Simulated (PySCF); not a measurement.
Species: MoSeF4 (singlet state).
SMILES: `[F][Mo]([F])([F])([F])=[Se]`

The closed-shell ground state was solved at several levels (PySCF, density fitting, gas phase). Isolated species at its PBE0-D3(BJ)/def2-SVP geometry, gas phase. Atoms past krypton carry effective core potentials; spin–orbit coupling is left out.

```
                           level  basis functions  total energy (Eh)  HOMO (eV)  LUMO (eV)  gap (eV)  dipole (D)
 PBE0/pcSseg-1 (def2-TZVP on Mo)              149         -2868.3873      -9.21      -4.56      4.65        2.01
B3LYP/pcSseg-1 (def2-TZVP on Mo)              149         -2869.1369      -8.93      -4.72      4.21        2.04
```

(1) What might PBE0/def2-SVPD (167 basis functions) give for the same quantities?

(2) Over all these levels, which gives the widest orbital gap and which the narrowest?

(3) How far do the dipole and the HOMO energy spread over the levels?

Results:

(1) Total energy -2868.0699 Eh, HOMO -9.18 eV, LUMO -4.55 eV, gap 4.63 eV, dipole 2.16 D.

(2) PBE0/pcSseg-1 (def2-TZVP on Mo) (global hybrid, 25 % exact exchange) has the widest, 4.65 eV, and B3LYP/pcSseg-1 (def2-TZVP on Mo) (global hybrid, 20 % exact exchange) the narrowest, 4.21 eV. The two share the basis. From the narrowest to the widest the HOMO moves by -0.28 eV and the LUMO by +0.16 eV.

(3) The dipole runs from 2.01 to 2.16 D (mean 2.07 D) and the HOMO from -9.21 to -8.93 eV.

Wall-clock times with 6 atoms in the input: B3LYP/pcSseg-1 Mo:def2-TZVP NMR shielding, 9.9 s; PBE0/pcSseg-1 Mo:def2-TZVP NMR shielding, 10 s; TDDFT PBE0/def2-SVPD, 49 s. They ran on one thread (processor not recorded). Each time covers all that its run computed.
